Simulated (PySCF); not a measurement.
## Finite-field polarisability of Nb(2+) (niobium, charge +2)

[Kr] 4d3, high-spin 4F determinant. Calculation: PySCF 2.14, in x2c-TZVPPall with one added diffuse shell each of s, p, d, f type (9s7p7d3f1g, 95 functions); the spin-free X2C one-electron Hamiltonian (Gaussian nucleus). Frozen: [Kr]. Energy changes in a uniform field (μhartree):

| axis | F (au) | HF | MP2 | CCSD | CCSD(T) |
| --- | --- | --- | --- | --- | --- |
| x | 0.0044 | -99.151 | -100.287 | -101.122 | -101.186 |
| x | 0.0088 | -396.716 | -401.264 | -404.607 | -404.863 |
| y | 0.0044 | -99.151 | -100.287 | -101.122 | -101.186 |
| y | 0.0088 | -396.716 | -401.264 | -404.607 | -404.863 |
| z | 0.0044 | -99.151 | -100.287 | -101.122 | -101.186 |
| z | 0.0088 | -396.716 | -401.264 | -404.607 | -404.863 |

(1) Derive α along x at CCSD(T) from the two fields.

(2) And the mean polarisability at each level?

## Answers

(1) With ΔE = −αF²/2 − γF⁴/24, α = −(16 ΔE(F) − ΔE(2F))/(6F²) = 10.45 bohr³.

(2) HF 10.24, MP2 10.36, CCSD 10.45, CCSD(T) 10.45 bohr³.
